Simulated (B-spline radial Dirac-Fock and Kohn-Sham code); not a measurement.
Binding energies of Md³⁺

System: Md³⁺ in the configuration [Rn] 5f11 7s1 (an excited configuration); nuclear rms radius 5.8921 fm (A = 258).

These are calculated numbers from a B-spline atomic structure program; the model is Dirac-Fock ΔSCF + Breit + QED. No correlation. Energies are counted from the vacuum level. Subshells whose hole state is unreliable or did not converge are left out.

All terms are in eV, carry their sign (relaxation lowers the binding energy) and add up to the binding energy; ⟨r⟩ is the mean radius of the orbital in the initial state.

```
subshell  −ε (Koopmans)  relaxation    Gaunt  retardation      QED  binding energy  ⟨r⟩ (bohr)
       K       146711.3     -115.17  -741.25        72.29  -358.94        145568.3       0.012
      L1        28664.5      -69.14   -95.18         7.71   -63.31         28444.5       0.049
      L2        27714.3      -75.77  -158.88        13.73    -8.19         27485.2       0.039
      L3        21550.3      -67.48   -94.94        23.92    -8.95         21402.8       0.050
      M1         7567.6      -40.17   -19.74         1.69   -14.80          7494.6       0.127
      M2         7131.6      -42.06   -32.46         2.22    -2.37          7056.9       0.119
      M3         5664.4      -37.47   -18.84         5.01    -2.51          5610.6       0.139
      M4         4993.0      -41.59   -14.35         1.47     0.94          4939.5       0.120
      M5         4715.3      -40.17   -10.16         1.60     0.28          4666.8       0.126
      N1         2106.4      -19.95    -4.82         0.42    -4.06          2077.9       0.274
      N2         1902.5      -20.24    -8.00         0.51    -0.56          1874.2       0.271
      N3         1497.8      -17.80    -4.16         1.25    -0.62          1476.5       0.309
      N4         1178.0      -18.31    -2.55         0.22     0.29          1157.7       0.303
      N5         1106.2      -17.63    -1.52         0.26     0.12          1087.4       0.314
      O1          533.5       -8.66    -1.15         0.09    -1.08           522.7       0.560
      O2          446.7       -8.31    -1.87         0.10    -0.11           436.5       0.577
      O3          341.9       -6.85    -0.86         0.30    -0.13           334.3       0.655
      O4          212.6       -6.03    -0.35         0.02     0.09           206.3       0.715
      O5          196.6       -5.62    -0.13         0.03     0.05           190.9       0.742
    O6,7          51.69       -3.45     0.17        -0.03     0.05           48.43       1.004
      P2          80.87       -1.56    -0.31         0.01    -0.01           79.00       1.328
      P3          61.51       -0.99    -0.11         0.05    -0.01           60.44       1.561
      Q1          29.51       -0.08    -0.03         0.00    -0.04           29.37       2.903
```

For the deepest level, K (1s), the Breit terms make up -0.460 % of the binding energy, QED -0.247 % and orbital relaxation -0.079 %.

Spin-orbit splittings: 2p 6082.3 eV, 3p 1446.4 eV, 3d 272.7 eV, 4p 397.7 eV, 4d 70.22 eV, 5p 102.2 eV, 5d 15.38 eV.
